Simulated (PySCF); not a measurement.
Oxepane, C6H12O.
Numbering: `[CH2:1]1[CH2:2][CH2:3][CH2:4][O:5][CH2:6][CH2:7]1` (hydrogens: H8, H9 on C1; H10, H11 on C2; H12, H13 on C3; H14, H15 on C4; H16, H17 on C6; H18, H19 on C7)

The same species was optimised twice, with GFN2-xTB and with PBE0-D3(BJ)/def2-SVP (PySCF), and the same property calculations (PySCF, gas phase) were run on both structures.

```csv
coordinate,GFN2-xTB,PBE0-D3(BJ)/def2-SVP,change
C3–C4 (Å),1.532,1.522,-0.010
C4–O5 (Å),1.412,1.404,-0.008
O5–C6 (Å),1.407,1.401,-0.006
C6–C7 (Å),1.536,1.530,-0.006
C2–C3 (Å),1.527,1.524,-0.003
C1–C7 (Å),1.530,1.528,-0.002
C1–C2 (Å),1.529,1.529,0.000
C1–C2–C3 (°),113.4,115.4,+2.0
C2–C3–C4 (°),113.6,115.1,+1.5
C1–C7–C6 (°),113.4,114.6,+1.2
C4–O5–C6 (°),116.3,117.0,+0.7
C3–C4–O5 (°),111.7,111.2,-0.5
C2–C1–C7 (°),112.6,113.1,+0.5
O5–C6–C7 (°),115.8,115.4,-0.4
```

Rotational constants: A = 3381, B = 3026, C = 1835 MHz (GFN2-xTB) against A = 3350, B = 3040, C = 1827 MHz (PBE0-D3(BJ)/def2-SVP). Point groups within 0.08 Å: C1 and C1.

On the GFN2-xTB structure: lowest singlet, TDDFT (eV) 7.36 [wB97X-D/def2-SVPD]; lowest triplet, Tamm–Dancoff (eV) 7.25 [wB97X-D/def2-SVPD]; isotropic polarisability (au) 73.2 [wB97X-D/def2-SVPD]; HOMO (eV) -9.05 [wB97X-D/def2-SVPD]; LUMO (eV) 2.41 [wB97X-D/def2-SVPD]; dipole (D) 1.42 [wB97X-D/def2-SVPD]; HOMO (eV) -7.08 [PBE0/pcSseg-1]; LUMO (eV) 1.47 [PBE0/pcSseg-1]; dipole (D) 1.37 [PBE0/pcSseg-1]; GIAO shielding of C1/C2 (mean) (ppm) 155.7 [PBE0/pcSseg-1]; GIAO shielding of C3/C7 (mean) (ppm) 151.4 [PBE0/pcSseg-1]; GIAO shielding of C4/C6 (mean) (ppm) 115.7 [PBE0/pcSseg-1]; GIAO shielding of O5 (ppm) 293.6 [PBE0/pcSseg-1].

Q: What do these properties become on the PBE0-D3(BJ)/def2-SVP structure?

A: 
```tsv
property	level	on GFN2-xTB	on PBE0-D3(BJ)/def2-SVP	change
lowest singlet, TDDFT (eV)	wB97X-D/def2-SVPD	7.36	7.38	+0.02
lowest triplet, Tamm–Dancoff (eV)	wB97X-D/def2-SVPD	7.25	7.27	+0.02
isotropic polarisability (au)	wB97X-D/def2-SVPD	73.2	74.1	+0.9
HOMO (eV)	wB97X-D/def2-SVPD	-9.05	-9.08	-0.03
LUMO (eV)	wB97X-D/def2-SVPD	2.41	2.38	-0.03
dipole (D)	wB97X-D/def2-SVPD	1.42	1.37	-0.05
energy, GFN2-xTB geometry as zero (kcal/mol)	wB97X-D/def2-SVPD	0.0	-0.7	-0.7
HOMO (eV)	PBE0/pcSseg-1	-7.08	-7.11	-0.03
LUMO (eV)	PBE0/pcSseg-1	1.47	1.41	-0.06
dipole (D)	PBE0/pcSseg-1	1.37	1.33	-0.04
energy, GFN2-xTB geometry as zero (kcal/mol)	PBE0/pcSseg-1	0.0	-0.6	-0.6
GIAO shielding of C1/C2 (mean) (ppm)	PBE0/pcSseg-1	155.7	154.6	-1.1
GIAO shielding of C3/C7 (mean) (ppm)	PBE0/pcSseg-1	151.4	150.9	-0.5
GIAO shielding of C4/C6 (mean) (ppm)	PBE0/pcSseg-1	115.7	115.8	+0.1
GIAO shielding of O5 (ppm)	PBE0/pcSseg-1	293.6	294.0	+0.4
```

The heavy atoms differ by 0.020 Å rms after alignment. Among bonds between heavy atoms C3–C4 changes most (-0.010 Å). Changes are differences of the printed values. Neither structure is proved a minimum here.

wB97X-D is run here without its empirical dispersion term; that term would change no orbital, density or response property at a fixed geometry.

Wall-clock times with 19 atoms in the input: PBE0/pcSseg-1 NMR shielding (2 runs), 18 to 22 s each; PBE0-D3(BJ)/def2-SVP geometry optimisation, 28 s; TDDFT wB97X-D/def2-SVPD (2 runs), 60 to 72 s each. They ran on one thread (processor not recorded). The times give a sense of scale, and aren't a controlled comparison.
